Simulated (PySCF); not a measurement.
C₂H₃O₂, charge -1, singlet, geometry from GFN2-xTB (in this run its highest filled SCF level lies above zero, so its values depend strongly on the basis, on diffuse functions most of all). Base run: R2SCAN/3-21G (PySCF).

Input for PySCF:
```python
from pyscf import gto, scf, dft

mol = gto.Mole()
mol.atom = '''
    C    -0.16228820    0.14818763    0.00305258
    O     0.17780874    1.33984311    0.01312832
    O    -1.30364870   -0.33530105    0.00779082
    C     1.02007253   -0.90771354   -0.01892695
    H     1.98364113   -0.40014653   -0.02183719
    H     0.94596316   -1.54921181    0.85894237
    H     0.93040944   -1.52982261   -0.90921207
'''
mol.basis = '3-21g'
mol.charge = -1
mol.verbose = 4
mol.build()

mf = dft.RKS(mol)
mf.xc = 'r2scan'
mf.kernel()
```

The base run was repeated with changes; each row names its change, and settings that it needs were set with it.

```json
[
 {"change": "base", "E (Eh)": "-227.09608", "HOMO (eV)": "2.02", "HOMO-LUMO gap (eV)": "5.91", "core-seconds (rough)": "3"},
 {"change": "functional = revpbe", "E (Eh)": "-227.14085", "HOMO (eV)": "2.56", "HOMO-LUMO gap (eV)": "5.31", "core-seconds (rough)": "2"},
 {"change": "functional = pw91,pw91", "E (Eh)": "-227.13178", "HOMO (eV)": "2.48", "HOMO-LUMO gap (eV)": "5.29", "core-seconds (rough)": "2"},
 {"change": "functional = blyp", "E (Eh)": "-227.14351", "HOMO (eV)": "2.77", "HOMO-LUMO gap (eV)": "5.24", "core-seconds (rough)": "2"},
 {"change": "functional = mn12l", "E (Eh)": "-226.88170", "HOMO (eV)": "1.56", "HOMO-LUMO gap (eV)": "6.54", "core-seconds (rough)": "3"},
 {"change": "functional = pbe0; dispersion = d4", "E (Eh)": "-226.96471", "HOMO (eV)": "0.62", "HOMO-LUMO gap (eV)": "8.12", "core-seconds (rough)": "2"},
 {"change": "functional = tpss", "E (Eh)": "-227.24121", "HOMO (eV)": "2.34", "HOMO-LUMO gap (eV)": "5.57", "core-seconds (rough)": "3"},
 {"change": "functional = hse06", "E (Eh)": "-226.98208", "HOMO (eV)": "1.04", "HOMO-LUMO gap (eV)": "7.31", "core-seconds (rough)": "4"},
 {"change": "functional = wb97x", "E (Eh)": "-227.15068", "HOMO (eV)": "-1.79", "HOMO-LUMO gap (eV)": "12.92", "core-seconds (rough)": "2"},
 {"change": "functional = camb3lyp", "E (Eh)": "___", "HOMO (eV)": "___", "HOMO-LUMO gap (eV)": "___", "core-seconds (rough)": "3"},
 {"change": "functional = wb97x_v", "E (Eh)": "-227.12635", "HOMO (eV)": "-1.82", "HOMO-LUMO gap (eV)": "12.97", "core-seconds (rough)": "100"},
 {"change": "functional = scan", "E (Eh)": "-227.12315", "HOMO (eV)": "2.05", "HOMO-LUMO gap (eV)": "5.88", "core-seconds (rough)": "3"},
 {"change": "functional = b3lyp; dispersion = d3zero", "E (Eh)": "-227.21251", "HOMO (eV)": "1.06", "HOMO-LUMO gap (eV)": "7.52", "core-seconds (rough)": "2"}
]
```

Task: Some entries are withheld; supply them.

Result: 
- functional = camb3lyp, E (Eh): -227.11008
- functional = camb3lyp, HOMO (eV): -0.69
- functional = camb3lyp, HOMO-LUMO gap (eV): 10.75

Totals shift with the method and basis; they matter in differences.
